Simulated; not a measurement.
Isolated molecules relaxed with PBE0-D4/def2-TZVP; ΔE leaves out vibrations. CBS: MP2 limit from def2 TZ/QZ plus the TZ coupled-cluster correction, frozen cores. Functionals use def2-TZVPP. B3LYP here is the variant with VWN-RPA as its local correlation; programs differ in this. Elements past krypton have def2 core potentials. For In outer-core shells are correlated without core-valence functions, which leaves a few kJ/mol of doubt a bond. Scalar relativity is left out up to krypton. Each species was taken in one conformer, which may not be the lowest.

Consider the formal exchange of groups at a C–In bond: `CC[O][InH][CH3]` + `[CH3][Zn][NH2]` → `C[CH2][Zn][NH2]` + `CC[O][InH2]`.

```json
{"level": "r2SCAN-D4", "ΔE (kJ/mol)": "50.4"}
{"level": "PBE0-D4", "ΔE (kJ/mol)": "47.9"}
{"level": "B3LYP-D4", "ΔE (kJ/mol)": "49.3"}
{"level": "ωB97M-V", "ΔE (kJ/mol)": "49.9"}
{"level": "PBE", "ΔE (kJ/mol)": "48.4"}
{"level": "RPA@PBE/def2-TZVPP", "ΔE (kJ/mol)": "50.4"}
{"level": "MP2/def2-TZVPP", "ΔE (kJ/mol)": "60.0"}
{"level": "CCSD/CBS(def2)", "ΔE (kJ/mol)": "53.6"}
```

Problem. What does CCSD(T)/CBS give? (Estimate.)

Solution. The calculation gave: +55.0 kJ/mol. The listed levels differ from it by -4.6, -7.1, -5.7, -5.1, -6.6, -4.6, 5.0, -1.4 kJ/mol.

Largest T1 diagnostic among the species: 0.016.

In def2-TZVPP, CCSD(T) changes the Hartree–Fock value by +10.9 kJ/mol (the triples alone add +1.4 kJ/mol) and MP2 changes it by +16.8 kJ/mol. From BLYP to BHLYP (50 % exact exchange), in def2-TZVPP and without D4, ΔE moves by −3.1 kJ/mol. Leaving LDA and LC-ωPBE aside and taking each functional with its dispersion term where it has one, the values, not all of them listed here, spread over 11.6 kJ/mol, from B97M-V to B2PLYP. LDA lies −6.7 kJ/mol from PBE without D4.

CCSD(T)/CBS has its own doubt, a few kJ/mol and more with outer-core shells, so smaller differences from it don't rank the levels.

Wall-clock times of runs on species here (8 to 14 atoms): LC-wPBE/def2-TZVPP single point (4 runs), 1.2 to 4.1 s each on 2 to 4 threads, plus one NVIDIA H100 GPU for one of the runs; PBE0-D4/def2-TZVP vibrational analysis (4 runs), 43 s to 5.3 min each on 2 to 4 threads, plus one NVIDIA H100 GPU for one of the runs. They ran on various AMD EPYC and Arm Neoverse processors (where recorded). Some hosts and some GPUs were shared, so the times are rough. The program was a development build.
